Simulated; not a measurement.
Basis-set extrapolation for C$_{3}$H$_{7}$BO, SMILES `BC(C)C=O` (PBE0-D4/def2-TZVP geometry, frozen core, the Gaussian-basis code of the program). Multiplicity 1, RHF reference.

```tsv
	def2-TZVPP	def2-QZVPP
HF	-217.269670	-217.279830
MP2 correlation	-0.846263	-0.902798
CCSD(T) correlation	-0.920929	not run
```

Energies in hartree. Use E(X) = E(∞) + A·exp(−7.88·√X) for Hartree–Fock and E(X) = E(∞) + B·X^(−2.97) for correlation, with X = 3 and 4, and add CCSD(T) minus MP2 of the smaller set to the MP2 limit.

Problem. What is the CCSD(T) energy at the basis-set limit?

Solution. HF limit: -217.279830 + (-0.010160) × 0.13774 = -217.28123. MP2 limit: -0.902798 + (-0.056535) × 0.74074 = -0.94468. Higher-order term: -0.920929 − (-0.846263) = -0.07467. Total: -218.30058 hartree, 288.8 kJ/mol below CCSD(T)/def2-TZVPP.

Wall times of runs on this molecule (12 atoms): PBE0-D4/def2-TZVPP single point, 2.6 s; CCSD(T)/def2-TZVPP single point, 2.5 min. They ran on 4 threads of Arm Neoverse V1. The hosts were shared, and the program was a development build.
